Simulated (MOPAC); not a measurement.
Isomers of C10H8, B3LYP-D3(BJ)/def2-TZVP minima; one conformer of each, the lowest of an xTB search, which can miss the lowest at this level.

A: c1ccc2cccc-2cc1

B: c1ccc2ccccc2c1

The values were computed with MOPAC for AM1 (differences of heats of formation). Values without a source in brackets are computed.

Rank these by electronic energy (lowest first), as AM1 gives it.

B (0.0 kJ/mol), A (190.2 kJ/mol)
